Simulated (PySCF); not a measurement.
PySCF calculation with PBE0/pcSseg-1 with gauge-including orbitals and geometry: GFN2-xTB; single conformer, no relativistic terms, rapidly exchanging positions averaged, no solvent.

Scale: $^{1}$H, $^{13}$C vs TMS (reference shieldings calculated alike). Shifts are as computed. Against solution values, carbons near 30 ppm lie about +3 ppm off and those near 130 ppm about +5 ppm; carbons on Cl a further +6 ppm. Of 1211 compounds with measured shifts, 218 miss one by over three times the rms of a fit or turn the order of signals round; such compounds aren't used in these exercises. Carbons bonded to Cl come out too deshielded.

(1) Order these molecules by the shift of their most shielded carbon-bound hydrogen, lowest δ first.
A. F/C=C(\[SiH3])C[SiH3]
B. C#Cc1nn(C=C)nc1C
C. CO[C@@H]1C[C@]1(C(=O)Cl)C(F)(F)F
D. C1=CCC=CC1
E. N#Cc1ccnn1C1CC1

(2) Order these molecules by the shift of their most deshielded carbon, lowest δ first.
A. F/C=C(\[SiH3])C[SiH3]
B. C#Cc1nn(C=C)nc1C
C. C1=CCC=CC1
D. N#Cc1ccnn1C1CC1

(3) How many $^{13}$C and $^{1}$H signals does each give (equivalence by symmetry and fast rotation, but not about amide C–N or C=N bonds)? `C1=CCC=CC1`, `CO[C@@H]1C[C@]1(C(=O)Cl)C(F)(F)F`, `C#Cc1nn(C=C)nc1C`, `N#Cc1ccnn1C1CC1`, `F/C=C(\[SiH3])C[SiH3]`

## Answers

(1) E (1.09 ppm, hydrogen on a three-membered-ring carbon), A (1.71 ppm, hydrogen on an allylic sp3 CH2 bonded to Si), C (2.15 ppm, hydrogen on a three-membered-ring carbon), B (2.58 ppm, hydrogen on a methyl carbon on an aromatic ring), D (2.88 ppm, hydrogen on an allylic sp3 CH2).

(2) C (131.3 ppm, alkene CH), D (141.9 ppm, aromatic CH next to a ring nitrogen), B (156.0 ppm, substituted aromatic carbon next to a ring nitrogen), A (164.4 ppm, alkene CH).

(3) C1=CCC=CC1: 2 C, 2 H; CO[C@@H]1C[C@]1(C(=O)Cl)C(F)(F)F: 6 C, 4 H; C#Cc1nn(C=C)nc1C: 7 C, 5 H; N#Cc1ccnn1C1CC1: 6 C, 5 H; F/C=C(\[SiH3])C[SiH3]: 3 C, 4 H.

Timing: 5 timed runs behind this (PBE0/pcSseg-1 NMR shielding; inputs of 14 to 18 atoms) took 16 s to 2.3 min of wall time each (median 59 s), on one thread of Arm Neoverse V1 or Arm Neoverse V2 (where recorded). Some hosts were shared with other jobs, which can slow a run.
